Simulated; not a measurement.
Species: Hs3+. Configuration: [Rn] 5f14 6d4 7s0.5 7d0.5 (fractional occupations, a model configuration). Method: scalar-relativistic Kohn-Sham, BP86, spin-polarised, spherical densities, point nucleus; open shells are filled with parallel spins first (spin-orbit coupling, left out, can overturn this in heavy ions); computed with a radial shooting solver on a logarithmic mesh with Libxc functionals.

Local quantities along the radius. ELF = 1/(1 + alpha^2) is the electron localisation function; alpha = (tau - tau_W)/tau_unif compares the Pauli kinetic energy density with that of the uniform gas (summed over spins). tau is taken from the large components.

r (bohr),ELF,alpha
0.001457,0.999,0.02484
0.002023,0.999,0.03556
0.002808,0.997,0.05527
0.003867,0.991,0.09420
0.005369,0.967,0.1850
0.007453,0.854,0.4128
0.01035,0.537,0.9282
0.01436,0.333,1.415
0.01978,0.479,1.042
0.02746,0.726,0.6146
0.03811,0.698,0.6582
0.05291,0.387,1.259
0.07345,0.482,1.037
0.102,0.696,0.6612
0.1404,0.400,1.226
0.1949,0.517,0.9673
0.2706,0.686,0.6763
0.3756,0.299,1.531
0.5214,0.603,0.8106
0.7238,0.555,0.8949
0.9968,0.465,1.072
1.384,0.545,0.9145
1.921,0.452,1.102
2.667,0.200,1.998
3.702,0.026,6.154
5.139,0.032,5.480
7.077,0.006,12.51
9.824,0.000,100.3

On this mesh the ELF has minima near r = 0.014, 0.062, 0.17, 0.38, 1.00 bohr, which separate the shells, and maxima near 0.032 (0.75), 0.10 (0.70), 0.27 (0.69), 0.61 (0.64), 1.4 (0.54).

Run time: the calculation behind this took 0.59 s of wall time on one thread (processor not recorded).
